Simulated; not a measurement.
The gradient vanishes at this geometry of H7Si3.

```xyz
10

Si     1.9885     0.2253     0.3021
Si     0.0460     0.1137    -0.9953
Si    -2.0214    -0.0527     0.0857
H      2.2832    -1.0572     0.9941
H      1.8269     1.2838     1.3288
H      3.1464     0.5645    -0.5612
H      0.1729    -0.8498    -2.1236
H     -2.2145    -1.3731     0.7407
H     -3.1161     0.1434    -0.8960
H     -2.1122     1.0020     1.1248
```
Charge 0, spin multiplicity 2.

Is this stationary point a minimum or a saddle point for B3LYP (VWN5)/def2-TZVP, unrestricted as run? Give the evidence from the Hessian.

Minimum. Harmonic wavenumbers (cm⁻¹): 74, 79, 95, 309, 365, 440 (the lowest ones). At this point <S²> = 0.75.
